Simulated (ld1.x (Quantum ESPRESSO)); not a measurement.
**Logarithmic derivatives: plutonium, PAW**

plutonium (Pu), PAW, made with ld1.x (Quantum ESPRESSO) 7.5 (PBE, fully relativistic). Core [Xe] 4f14 5d10, reference 5f6 6s2 6p6 6d0 7s2 7p0. Waves: 6s (bound): rcut 1.80, rcutus 2.35 bohr; 7s (bound): rcut 1.80, rcutus 2.35 bohr; 6p (bound): rcut 2.30, rcutus 2.45 bohr; 7p (bound, empty): rcut 2.30, rcutus 2.45 bohr; 6d (bound, empty): rcut 2.95, rcutus 3.55 bohr; 6d channel at 0.4 Ry: rcut 2.95, rcutus 3.55 bohr; 5f (bound): rcut 1.00, rcutus 1.15 bohr; 5f channel at 2.05 Ry: rcut 1.00, rcutus 1.15 bohr. Local part: all-electron potential smoothed inside 3.45 bohr (lloc = -1). Core correction: Bessel-smoothed model core inside 1.15 bohr. Augmentation charge: PSQ, inside the norm-conserving radii.

Open shells are filled in proportion to 2j + 1 (rel_dist='average').

The phase is arctan(r·u′/u) with u = r·R(r), unwrapped; energies in Ry, scanned from -6 to 5 Ry. A pole is an energy at which the radial function vanishes at the test radius. The pseudo phase is shifted by a multiple of π to meet the all-electron one at the reference energy, and phase errors are pseudo minus all-electron; the curves can meet again beyond the range given. Levels narrower than the energy grid can be missing from the lists of poles.

```csv
channel,radius (bohr),reference energy (Ry),"poles, all-electron","poles, pseudo",unbroken range about the reference energy with phases within 0.05 rad,phase error 1 Ry above the reference energy (rad)
p1/2,3.86,-0.10,"-2.18, 1.37","-2.18, 1.38",below 3.3,+0.000
p3/2,3.86,-0.06,"-1.43, 1.90","-1.43, 1.90",below 3.9,+0.000
d3/2,3.86,-0.12,"0.25, 3.41","0.25, 3.38",below 4.9,-0.000
d5/2,3.86,-0.09,"0.34, 3.56","0.34, 3.61",the whole range,+0.000
f5/2,3.86,-0.18,"-0.15, 2.27","-0.15, 2.28",below 3.7,+0.006
f7/2,3.86,-0.11,"-0.07, 2.31","-0.07, 2.31",below 3.7,+0.006
```

The ghost test of this file was not conclusive.

Phases in the f7/2 channel:

| E (Ry) | all-electron | pseudo |
| --- | --- | --- |
| -6.00 | 1.468 | 1.468 |
| -5.48 | 1.464 | 1.464 |
| -4.96 | 1.458 | 1.458 |
| -4.44 | 1.453 | 1.453 |
| -3.92 | 1.446 | 1.446 |
| -3.40 | 1.437 | 1.437 |
| -2.88 | 1.427 | 1.427 |
| -2.36 | 1.414 | 1.414 |
| -1.84 | 1.397 | 1.397 |
| -1.32 | 1.372 | 1.372 |
| -0.80 | 1.331 | 1.331 |
| -0.28 | 1.203 | 1.203 |
| 0.24 | -1.909 | -1.908 |
| 0.76 | -2.357 | -2.353 |
| 1.28 | -4.124 | -4.121 |
| 1.80 | -4.579 | -4.579 |
| 2.32 | -4.714 | -4.713 |
| 2.84 | -4.808 | -4.807 |
| 3.36 | -4.949 | -4.941 |
| 3.88 | -5.653 | -5.500 |
| 4.40 | -7.487 | -7.406 |
| 4.92 | -7.717 | -7.689 |

Time and hardware: the run behind this took 4.2 s of wall time on one thread (processor not recorded).
